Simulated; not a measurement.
`CB([SiH3])CF` + `[CH3][GaH][Cl]` → `[CH3][GaH][SiH3]` + `CB(Cl)CF`  (redistribution)

Isolated molecules relaxed with PBE0-D4/def2-TZVP; ΔE leaves out vibrations. CCSD(T)/CBS adds triple-zeta CCSD(T) − MP2 to the extrapolated MP2 energy (def2 sets, frozen cores). Functionals use def2-TZVPP. For Ga outer-core shells are correlated without core-valence functions, which leaves a few kJ/mol of doubt a bond. Scalar relativity is left out up to krypton. One conformer a species, not always the lowest.

`CB([SiH3])CF`:

Cartesian coordinates in Å:
```
C -0.487 1.606 0.097
B -0.057 0.121 -0.112
Si 0.572 -1.058 1.411
C -0.118 -0.467 -1.553
F 0.278 -1.793 -1.679
H 0.341 2.169 0.547
H -1.288 1.660 0.845
H -0.815 2.133 -0.803
H 1.953 -1.553 1.148
H -0.324 -2.241 1.549
H 0.583 -0.337 2.716
H 0.506 0.140 -2.226
H -1.145 -0.382 -1.942
```

`[CH3][GaH][Cl]`:

Z-matrix (Å, degrees):
```
C
Ga 1 1.952
H 1 1.089 2 110.9
H 1 1.093 2 110.2 3 121.1
H 1 1.093 2 109.9 3 -120.7
Cl 2 2.160 1 116.2 3 2.5
H 2 1.560 1 130.1 3 -177.6
```

`[CH3][GaH][SiH3]`:

```xyz
10

C     1.323    1.020    0.913
Ga    0.461   -0.657    0.336
Si   -1.522   -0.618   -1.049
H     0.758    1.910    0.634
H     2.318    1.085    0.462
H     1.466    1.014    1.997
H     1.106   -2.022    0.794
H    -1.248    0.116   -2.320
H    -2.040   -1.966   -1.410
H    -2.620    0.117   -0.356
```

`CB(Cl)CF`:

Cartesian coordinates in Å:
```
C 1.004 0.578 0.784
B -0.036 0.438 -0.354
Cl -0.302 1.722 -1.529
C -0.936 -0.831 -0.547
F -0.696 -1.814 0.404
H 0.475 0.555 1.744
H 1.655 -0.303 0.804
H 1.609 1.483 0.735
H -0.774 -1.268 -1.541
H -1.999 -0.560 -0.501
```

```json
{"level": "r2SCAN-D4", "ΔE (kJ/mol)": "2.4"}
{"level": "SCS-MP2/def2-TZVPP", "ΔE (kJ/mol)": "3.0"}
```

What does CCSD(T)/CBS give? (An estimate is asked.)

The calculation gave: +2.9 kJ/mol. The listed levels differ from it by -0.5, 0.1 kJ/mol.

Largest T1 diagnostic among the species: 0.012.

In def2-TZVPP, CCSD(T) changes the Hartree–Fock value by −14.5 kJ/mol (the triples alone add −1.8 kJ/mol) and MP2 changes it by −15.2 kJ/mol.

CCSD(T)/CBS has its own doubt, a few kJ/mol and more with outer-core shells, so smaller differences from it don't rank the levels.

Wall times of runs on species here (7 to 13 atoms): PBE0-D4/def2-TZVPP single point (4 runs), 2.1 to 4.9 s each; r2SCAN-D4/def2-TZVPP single point (4 runs), 2.8 to 7 s each; PBE0-D4/def2-TZVP relaxation (4 runs), 18 to 60 s each; CCSD(T)/def2-TZVPP single point (4 runs), 43 s to 3.6 min each; PBE0-D4/def2-TZVP vibrational analysis (3 runs), 74 s to 2.5 min each. They ran on 2 to 4 threads of Arm Neoverse V1 or Intel Xeon Platinum 8488C (where recorded). Some hosts were shared with other jobs. The program was a development build.
